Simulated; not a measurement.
Values are calculated unless marked as measured or tabulated.
All-electron atom: Md II in [Rn] 5f13 7s1. Level of theory: Dirac Kohn-Sham, PW91, spin-unpolarised, spherical densities, finite nucleus; open shells fill j = l - 1/2 first; Fermi nuclear charge, rms radius 5.89 fm (estimated from 0.836 A^(1/3) + 0.57 fm) (a radial shooting solver on a logarithmic mesh with Libxc functionals).

Unscreened Slater integrals over Kohn-Sham orbitals (eV). Large and small components are both included.

| integral | value |
|---|---|
| F0(7s1/2,7s1/2) | 7.1028 |
| F0(7s1/2,5f7/2) | 9.0183 |
| G3(7s1/2,5f7/2) | 0.50437 |
| F0(7s1/2,5f5/2) | 9.0476 |
| G3(7s1/2,5f5/2) | 0.45892 |
| F0(7s1/2,6p3/2) | 8.6813 |
| G1(7s1/2,6p3/2) | 1.1741 |
| F0(5f7/2,5f7/2) | 22.546 |
| F2(5f7/2,5f7/2) | 10.968 |
| F4(5f7/2,5f7/2) | 7.1079 |
| F6(5f7/2,5f7/2) | 5.2030 |
| F0(5f7/2,5f5/2) | 22.978 |
| F2(5f7/2,5f5/2) | 11.204 |
| F4(5f7/2,5f5/2) | 7.2704 |
| G2(5f7/2,5f5/2) | 11.183 |
| G4(5f7/2,5f5/2) | 7.2598 |
| G6(5f7/2,5f5/2) | 5.3183 |
| F0(5f7/2,6p3/2) | 16.919 |
| F2(5f7/2,6p3/2) | 7.0413 |
| G2(5f7/2,6p3/2) | 4.4190 |
| G4(5f7/2,6p3/2) | 3.2472 |
| F0(5f5/2,5f5/2) | 23.432 |
| F2(5f5/2,5f5/2) | 11.465 |
| F4(5f5/2,5f5/2) | 7.4525 |
| F0(5f5/2,6p3/2) | 17.092 |
| F2(5f5/2,6p3/2) | 6.9622 |
| G2(5f5/2,6p3/2) | 4.1809 |
| G4(5f5/2,6p3/2) | 3.1018 |
| F0(6p3/2,6p3/2) | 14.712 |
| F2(6p3/2,6p3/2) | 7.9857 |

The calculation behind this took 0.28 s on one thread of Arm Neoverse N1. The host was shared, so the time is rough.
